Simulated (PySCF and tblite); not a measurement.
Results of a calculation; reference values are marked as such.
5 regioisomers of C11H8S:

```json
{"isomer": "A", "SMILES": "[CH:1]#[C:2][c:3]1[cH:4][c:5]2[cH:6][c:7]([CH3:8])[cH:9][cH:10][c:11]2[s:12]1"}
{"isomer": "B", "SMILES": "[CH:1]#[C:2][c:3]1[cH:4][c:5]2[c:6]([CH3:7])[cH:8][cH:9][cH:10][c:11]2[s:12]1"}
{"isomer": "C", "SMILES": "[CH:1]#[C:2][c:3]1[cH:4][s:5][c:6]2[cH:7][c:8]([CH3:9])[cH:10][cH:11][c:12]12"}
{"isomer": "D", "SMILES": "[CH:1]#[C:2][c:3]1[c:4]([CH3:5])[cH:6][cH:7][c:8]2[s:9][cH:10][cH:11][c:12]12"}
{"isomer": "E", "SMILES": "[CH:1]#[C:2][c:3]1[cH:4][cH:5][c:6]2[cH:7][cH:8][s:9][c:10]2[c:11]1[CH3:12]"}
```

Protocol: conformer search, at most 2 conformers an isomer, GFN2-xTB geometries, energies B3LYP/def2-SVP (IEF-PCM, dimethylsulfoxide) (D3(BJ) added where defined), weights at 298.15 K with GFN2-xTB thermal terms. Programs: PySCF with density fitting and tblite.

(1) Rank the isomers by free energy at 298.15 K.

At least one structure keeps an imaginary mode at the tight-binding level.

## Answers

(1) 
```tsv
isomer	ΔG (kcal/mol)	ΔE, lowest conformer	conformers	largest weight %	rms dipole (D)
E	0.0	0.0	1	100	1.25
B	0.6	0.1	1	100	1.62
D	0.6	0.3	1	100	0.28
C	0.7	0.5	1	100	1.20
A	1.2	1.0	1	100	1.86
```

The run behind this (20 atoms in its input) took 16 min on one thread of Arm Neoverse N1, with a peak memory of 1.4 GiB. The host was shared with other jobs, which can slow a run.
